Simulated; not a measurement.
Reaction (ligand exchange at the Al–C bond): `B[CH]([AlH2])BN` + `C/C=C/S` → `C/C=C\[S][AlH2]` + `BCBN`

Computed with an electronic-structure code on PBE0-D4/def2-TZVP structures; ΔE is electronic, products minus reactants. CBS: MP2 limit from def2 TZ/QZ plus the TZ coupled-cluster correction, frozen cores. Double bonds are as drawn, so ΔE can hold a change between cis and trans. Functionals use def2-TZVPP. One conformer a species, not always the lowest.

**Question.** Is it downhill or uphill in electronic energy at CCSD(T)/CBS, and by how much? (Estimate.)

**Answer.** The calculation gave: Downhill: ΔE = -14.6 kcal/mol.

**Question.** What do these levels give: r2SCAN-D4, ωB97X-V, ωB97M-V, B2PLYP, r2SCAN, PBE0, HF/def2-TZVPP, SCS-MP2/def2-TZVPP, HF/def2-QZVPP, MP2/def2-QZVPP, HF/CBS(def2), CCSD/CBS(def2)? (Best estimate.)

**Answer.** The program gave: r2SCAN-D4 -13.3, ωB97X-V -14.6, ωB97M-V -14.2, B2PLYP -13.9, r2SCAN -13.2, PBE0 -12.9, HF/def2-TZVPP -17.0, SCS-MP2/def2-TZVPP -15.0, HF/def2-QZVPP -16.8, MP2/def2-QZVPP -15.7, HF/CBS(def2) -16.7, CCSD/CBS(def2) -14.7 kcal/mol.

Largest T1 diagnostic among the species: 0.013.

The D4 term adds −1.0 kcal/mol with B3LYP and −0.5 kcal/mol with PBE0; it sums over pairs of atoms, weighted by their polarisabilities, and B3LYP, whose exchange is more repulsive, gets the larger term. In def2-TZVPP, CCSD(T) changes the Hartree–Fock value by +3.0 kcal/mol (the triples alone add +0.1 kcal/mol) and MP2 changes it by +1.5 kcal/mol. From PBE to PBE0 (25 % exact exchange), in def2-TZVPP and without D4, ΔE moves by −1.5 kcal/mol.

B3LYP here is the variant with VWN-RPA as its local correlation; programs differ in this.

Wall times of runs on species here (10 to 13 atoms): PBE0-D4/def2-TZVPP single point (4 runs), 2.8 to 5.5 s each on 2 to 4 threads; B97M-V/def2-TZVPP single point (2 runs), 11 to 12 s each on 2 threads; MP2/def2-QZVPP single point (4 runs), 25 to 40 s each on 2 to 4 threads; PBE0-D4/def2-TZVP vibrational analysis (2 runs), 2.4 min each on 2 threads. They ran on various AMD EPYC and Arm Neoverse processors. The hosts were shared, so the times are rough. The program was a development build.
